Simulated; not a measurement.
GaCl2(CN) (GaCNCl₂). Total charge 0; singlet. Geometry PBE-D4/def2-SVP; atoms count from 1.

```
atom   x (Å)   y (Å)   z (Å)
 Ga1  -0.309  -0.240   0.425
 Cl2  -2.036   0.754   1.185
 Cl3   0.277  -2.122   1.240
  C4   0.720   0.560  -0.993
  N5   1.348   1.048  -1.857
```

(1) Estimate the Mulliken populations from the PBE0/def2-TZVP orbitals of the program.

(2) And the Mayer bond orders between bonded heavy atoms (over 0.3)?

Results:

(1) 
```
atom  charge (e)
 Ga1        0.65
 Cl2       -0.21
 Cl3       -0.21
  C4       -0.20
  N5       -0.03
```
Mulliken values and Mayer orders depend strongly on the basis.

(2) Ga1–Cl2 1.17 (2.13 Å); Ga1–Cl3 1.17 (2.13 Å); Ga1–C4 0.93 (1.93 Å); C4–N5 2.93 (1.17 Å).
